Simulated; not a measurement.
Born–Oppenheimer molecular dynamics of BrH2OSi (5 atoms, charge 0, multiplicity 2). It starts at the highest image of a converged band, a first-order saddle point between two minima.

The calculation used UKS B3LYP-D4/def2-SVP.

```yaml
ensemble: NVE (velocity Verlet)
time_step: 0.5 fs
steps_asked: 200
starting_velocities_drawn_for: 300 K
seed: 4049
```

First frame:

```xyz
5
Properties=species:S:1:pos:R:3
O -1.412 -0.298 0.338
Si 0.130 0.137 0.010
Br 1.756 -1.376 0.069
H -1.101 0.048 -0.998
H 0.677 1.415 0.540
```

(1) What does the run give?

(2) What happens to the structure?

(3) How do temperature and energy run in time?

Results:

(1) All steps were run.

```
steps done                                               : 200
time covered                                             : 100 fs
mean temperature over the second half                    : 3286 K
spread of the potential energy over the second half      : 82.0 meV per atom
mean potential energy of the second half above the start : -232.0 meV per atom
```

The conserved energy stayed within 2.6 meV per atom of its start (net change 0.39 meV per atom), so the integration is sound. The system heated up, since it started high on the potential surface and ran downhill. A run of 0.1 ps of so small a system gives no equilibrium averages.

(2) The step under study would form Si2–H4 and break O1–H4. These pairs go: Si2–H4 1.59 → 2.73 Å, O1–H4 1.42 → 1.18 Å. In the last frame they stand as before the step (other bonds may differ from the relaxed reactants and products). These pairs come and go: their bonding changes 8 times, last at 85 of 100 fs, so the outcome isn't settled. It ends as one piece, BrH2OSi. Pairs count as bonded within 1.25 times the sum of covalent radii (0.12 Å more for H–H). Another seed would give other details.

(3) 
| time (fs) | T (K) | potential energy less start (eV) | conserved less start (meV/atom) |
| --- | --- | --- | --- |
| 0.0 | 300 | 0.000 | 0.00 |
| 3.0 | 236 | 0.025 | 0.03 |
| 6.0 | 212 | 0.034 | 0.05 |
| 9.0 | 383 | -0.032 | 0.09 |
| 12.0 | 1267 | -0.374 | 0.26 |
| 15.0 | 2769 | -0.954 | 0.81 |
| 18.0 | 3973 | -1.429 | -0.85 |
| 21.0 | 2781 | -0.961 | 0.33 |
| 24.0 | 4284 | -1.556 | -2.25 |
| 27.0 | 3971 | -1.433 | -1.94 |
| 30.0 | 2105 | -0.697 | 0.50 |
| 33.0 | 4051 | -1.465 | -2.14 |
| 36.0 | 4409 | -1.605 | -2.30 |
| 39.0 | 2276 | -0.765 | 0.30 |
| 42.0 | 2948 | -1.033 | -1.27 |
| 45.0 | 673 | -0.137 | 1.49 |
| 48.0 | 1793 | -0.581 | -0.35 |
| 51.0 | 2334 | -0.788 | 0.25 |
| 54.0 | 4654 | -1.695 | -1.39 |
| 57.0 | 4398 | -1.596 | -1.49 |
| 60.0 | 2157 | -0.718 | 0.48 |
| 63.0 | 3762 | -1.354 | -2.41 |
| 66.0 | 3961 | -1.432 | -2.47 |
| 69.0 | 2320 | -0.781 | 0.39 |
| 72.0 | 4306 | -1.560 | -1.38 |
| 75.0 | 3335 | -1.178 | -0.22 |
| 78.0 | 1608 | -0.506 | 0.24 |
| 81.0 | 1016 | -0.276 | 0.28 |
| 84.0 | 3294 | -1.165 | -0.68 |
| 87.0 | 4871 | -1.777 | -0.92 |
| 90.0 | 3462 | -1.225 | 0.16 |
| 93.0 | 3835 | -1.373 | -0.36 |
| 96.0 | 3488 | -1.225 | 2.23 |
| 99.0 | 2962 | -1.033 | -0.09 |

Run time: 6.5 min on 2 threads of Arm Neoverse V1, on a shared host, peak memory 0.2 GiB.
